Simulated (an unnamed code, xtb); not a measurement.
## Relative energy of two structures of C2H2F2Ga+

Structure I is a singlet given by its coordinates and structure II is a singlet given by its coordinates. Both are gas-phase species (loosely bound parts included), relaxed with PBE0-D3(BJ)/def2-SVP.

I (Å):

```xyz
7

C    -1.3585    2.4989   -2.0300
C    -2.0864    1.4784   -1.5553
F    -0.0643    2.5487   -1.8423
F    -0.3190   -1.0552    0.2215
Ga   -1.1484    0.1513   -0.6226
H    -1.7621    3.3489   -2.5948
H    -3.1684    1.4005   -1.6907
```

Close contacts (Å): C1–C2 1.34, C1–F3 1.31, C2–Ga5 1.87, F4–Ga5 1.69, C1–H6 1.10, C2–H7 1.09.

II (Å):

```xyz
7

C    -1.6475    1.6679   -2.2799
C    -1.1117    1.7831   -1.0388
F    -2.8469    2.0137   -2.5759
F    -1.0412    1.1283   -3.2733
Ga   -1.6305   -0.2995    0.2620
H    -1.6276    2.4448   -0.3354
H    -0.0271    1.6599   -0.9536
```

Close contacts (Å): C1–C2 1.36, C1–F3 1.28, C1–F4 1.28, C2–Ga5 2.51, C2–H6 1.09, C2–H7 1.09.

Q: Estimate which is lower in electronic energy at CCSD(T)/def2-SVP + ΔMP2/def2-TZVPP, and by roughly how much.

A: The CCSD(T)/def2-SVP + ΔMP2/def2-TZVPP calculation puts structure II lower, by 1.36 kcal/mol.

Level by level:

```csv
level,geometry,E(II) − E(I) (kcal/mol),departure from the last row (kcal/mol),"job, with rough time for the two"
PBE0-D3(BJ)/def2-SVP,PBE0-D3(BJ)/def2-SVP,−10.17,−8.81,"optimisation, 48 s"
HF/def2-SVP,PBE0-D3(BJ)/def2-SVP,−5.62,−4.27,part of the CCSD(T) run
MP2/def2-SVP,PBE0-D3(BJ)/def2-SVP,+2.64,+4.00,part of the CCSD(T) run
CCSD(T)/def2-SVP,PBE0-D3(BJ)/def2-SVP,−2.62,−1.27,single point
CCSD(T)/def2-SVP + ΔMP2/def2-TZVPP,PBE0-D3(BJ)/def2-SVP,−1.36,,"single point, 38 s"
```

MP2/def2-SVP puts the two in the other order. The largest departure from CCSD(T)/def2-SVP + ΔMP2/def2-TZVPP is that of PBE0-D3(BJ)/def2-SVP, 8.81 kcal/mol. Levels run at GFN2-xTB geometries aren't shown. The last row adds to CCSD(T) the change of the MP2 difference between the two basis sets, here +1.27 kcal/mol.

With harmonic frequencies from PBE0-D3(BJ)/def2-SVP (ideal gas, rigid rotor, one conformer each, 298.15 K, 1 atm): on the last row, ΔE + ΔZPE = −0.77, ΔH = −0.82, ΔG = −1.16 kcal/mol.

The correlated steps freeze 13 core orbitals; the filled d shell of Ga is correlated, in a basis made for valence electrons. Run with the unnamed code; the last row on 1 thread of Intel(R) Xeon(R) Platinum 8488C (Sapphire Rapids) on a shared host.

Hardware: 12 timed runs behind this (inputs of 7 atoms), on one thread of Intel Xeon Platinum 8488C (Sapphire Rapids). The machines were shared, so the times are rough. The unnamed code was a development build.
